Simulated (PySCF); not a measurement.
PySCF was given this input:
```python
from pyscf import gto, scf, mp

mol = gto.M(
    atom='''
C     1.16462032    0.49450601    0.01295376
C     0.05101631   -0.49634506   -0.14504533
N    -1.22392597   -0.02923642    0.12425339
H     2.12232609    0.03717846   -0.21925933
H     1.02729538    1.35887726   -0.64090065
H     1.20823305    0.88895655    1.03080842
H     0.25043837   -1.41179642    0.46113189
H     0.07477930   -0.95558498   -1.16180745
H    -2.03205693   -0.63143980    0.04244100
H    -1.37735325    0.92949821    0.41036181
''',
    basis='sto-3g',
    charge=1,
    spin=1,
    verbose=5,
)

mf = scf.UHF(mol)
mf.kernel()

pt = mp.MP2(mf)
pt.kernel()
print('E(MP2) = %.10f' % pt.e_tot)
```

Q: What is the computed nuclear repulsion energy (MP2/STO-3G run with PySCF)?

A: 84.0183 Eh

Q: What is the computed SCF-reference HOMO energy (MP2/STO-3G)?

A: -18.09 eV

Q: Estimate the MP2 correlation energy that MP2/STO-3G returns for this input.

A: -0.1433 Eh

Q: Predict the total energy from MP2/STO-3G.

A: -132.529109 Ha

Q: What SCF-reference <S^2> does MP2/STO-3G give?

A: 0.764

These values belong to the state on which the SCF converged, which isn't shown to be the lowest.
